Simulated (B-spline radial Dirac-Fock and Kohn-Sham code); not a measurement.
# L1 emission of Fm³⁺

System: the Fm³⁺ ion, [Rn] 5f11, inside a Watson sphere of charge -3 and radius 2.4 Å (a model of the Madelung potential; inside it an electron's potential energy is raised by 18.0 eV).

Calculated with a radial atomic solver, using a relativistic independent-particle model: LDA orbitals of the hole state, radiative multipoles to third order, Auger rates from the Coulomb interaction with a continuum orbital, Dirac-Fock energies.

```csv
line,multipole,energy (eV),width (meV),share (%)
L1-L3,E1,6718.1,334,8.80
Lβ4 (L1-M2),E1,20799.1,1380,36.3
Lβ3 (L1-M3),E1,22169.1,938,24.7
L1-M4,E2,22829.7,76.0,2.00
L1-M5,E2,23090.0,112,2.96
Lγ2 (L1-N2),E1,25825.1,380,10.0
Lγ3 (L1-N3),E1,26200.0,313,8.25
L1-N4,E2,26512.8,13.7,0.361
L1-N5,E2,26579.5,22.1,0.583
L1-N7,E3,–,0.413,0.0109
L1-O2,E1,27211.2,101,2.67
Lγ4 (L1-O3),E1,27306.5,85.2,2.25
L1-O4,E2,27431.1,2.80,0.0737
L1-O5,E2,27445.4,4.57,0.120
L1-P2,E1,27550.7,18.2,0.479
L1-P3,E1,27567.3,14.0,0.369
```

The listed lines hold 100.0 % of the radiative rate. A dash stands for an energy that rests on an unreliable hole state. The radiative width is 3.79 eV in the length form and 3.83 eV in the velocity form; the two differ because the transition energies are not eigenvalue differences of the potential that gave the orbitals.
